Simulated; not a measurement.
Geometry (Å), basis aug-cc-pV(Q+d)Z:
```xyz
3

Si     0.00000     0.00000    -1.07551
C      0.00000     0.00000     0.61639
C      0.00000     0.00000     1.89313
```

Output of a run of the program:

```
Functional definition: HF
integrals: 0.12 GiB planned
1009 factors; their error is unknown
mean field: 1.08 GiB planned
mean field evaluation 1: about -9900.1976 eV, gradient 3.8e1 eV
mean field evaluation 2: about -9889.7309 eV, gradient 5.5e1 eV
mean field evaluation 4: about -9908.8375 eV, gradient 5.9e0 eV
mean field evaluation 8: about -9908.9540 eV, gradient 1.1e0 eV
mean field evaluation 16: about -9911.5236 eV, gradient 7.7e-1 eV
mean field evaluation 32: about -9911.5401 eV, gradient 3.6e-1 eV
mean field evaluation 64: about -9911.5932 eV, gradient 9.2e-2 eV
mean field evaluation 96: about -9910.0310 eV, gradient 3.1e0 eV
mean field evaluation 128: about -9908.1153 eV, gradient 6.8e0 eV
mean field evaluation 160: about -9905.6102 eV, gradient 1.4e1 eV
mean field evaluation 192: about -9902.8056 eV, gradient 4.4e0 eV
mean field evaluation 224: about -9908.9420 eV, gradient 1.5e-1 eV
mean field evaluation 256: about -9910.4167 eV, gradient 1.3e0 eV
mean field -9911.59477918 eV, -364.2443898148 hartree, gradient 5.5e-6 eV, S^2 1.564770; 6 other end points of the search recorded, 0 dependent functions left out
reference -9911.59477918 eV, -364.2443898148 hartree; 13, 12 occupied and 236, 237 virtual orbitals, 1009 factors
Total energy: -9911.59477918 eV, -364.2443898148 hartree
```

### Question
Write an input that produces this run.

### Answer
This is not unique; one that fits is 
Input:
```yaml
crystal:
  periodic: [false, false, false]
  atoms:
    - {symbol: Si, position_ang: [-0.00000000, -0.00000000, -1.07550838]}
    - {symbol: C, position_ang: [0.00000000, 0.00000000, 0.61639253]}
    - {symbol: C, position_ang: [0.00000000, 0.00000000, 1.89312701]}
basis:
  gaussian:
    orbitals: aug-cc-pV_Q+d_Z.json
hamiltonian:
  xc: hf
total_charge: 1
magnetization: {spin_polarized: true, initial_magnetization: 1}
```
A basis named .json is the Basis Set Exchange file of that set.

The determinant is spin-contaminated: <S^2> is 1.56 against 0.75 for a pure state.
